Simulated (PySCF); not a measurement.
## Worked example: chemical shift, span and skew from a shielding tensor

Al(Me)(OH)2(PH3) (CH8AlO2P), SMILES P.[CH3][Al]([OH])[OH] (of its parts, which are bonded in the computed structure), neutral, multiplicity 1. Atoms are numbered in the order given.

```xyz
13

Al     0.0664     0.3028     0.6641
C      2.0067     0.3396     0.8705
H      2.4548    -0.6674     0.9351
H      2.3131     0.8825     1.7824
H      2.4844     0.8584     0.0211
O     -0.9892    -0.5908     1.6962
H     -0.6943    -1.1386     2.4275
O     -0.6901     1.6466    -0.1271
H     -1.6121     1.8541     0.0536
P     -0.2180    -0.8746    -1.6458
H      0.1217    -2.1498    -2.1836
H      0.3090    -0.0834    -2.6984
H     -1.5749    -0.8565    -2.0595
```

Geometry optimised at r2SCAN-D4/def2-SVP. The structure was generated by enumeration; whether it is a known compound was not checked. One conformer was computed; it need not be the lowest.

GIAO shieldings from PBE/pcSseg-1 run with PySCF, non-relativistic, no solvent. The symmetric part of the tensor of C2 has the principal values 188.7, 192.1, 197.0 ppm. The same nucleus in TMS has σ = 182.0 ppm at this level (PySCF, at its B3LYP-D3(BJ)/def2-TZVP geometry).

Question: Work out the isotropic shielding, the ¹³C shift against TMS, the span and the skew.

Answer: 
σ(iso) = (σ11 + σ22 + σ33)/3 = 192.6 ppm. δ = σ(ref) − σ(iso) = 182.0 − (192.6) = -10.6 ppm.
Span Ω = σ33 − σ11 = 8.3 ppm. Skew κ = 3(σ(iso) − σ22)/Ω = 0.18. Tumbling in solution averages the tensor to δ; in a static solid the shielding alone would spread this spin-1/2 line over Ω.
